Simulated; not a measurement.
ReO3(CH3) (CH3O3Re). The state is a singlet with charge 0. Geometry PBE0-D4/def2-SVP; atoms count from 1.

```csv
atom,x (Å),y (Å),z (Å)
Re1,-0.193,-0.977,-0.008
O2,1.256,-1.741,0.438
O3,-1.436,-1.216,1.123
O4,-0.669,-1.346,-1.594
C5,0.208,1.054,0.008
H6,0.527,1.352,1.019
H7,-0.704,1.604,-0.272
H8,1.010,1.270,-0.714
```

In the def2 sets Re takes a core potential; there is no spin–orbit coupling.

(1) Estimate the Mulliken populations from the PBE0/def2-TZVP orbitals of the program.

(2) And the Mayer bond orders between bonded heavy atoms (over 0.3)?

Results:

(1) 
```csv
atom,charge (e),d electrons
Re1,1.42,4.41
O2,-0.45,–
O3,-0.45,–
O4,-0.45,–
C5,-0.64,–
H6,0.19,–
H7,0.19,–
H8,0.19,–
```
Mulliken values and Mayer orders depend strongly on the basis.

(2) Re1–O2 1.93 (1.70 Å); Re1–O3 1.93 (1.70 Å); Re1–O4 1.93 (1.70 Å); Re1–C5 0.97 (2.07 Å).
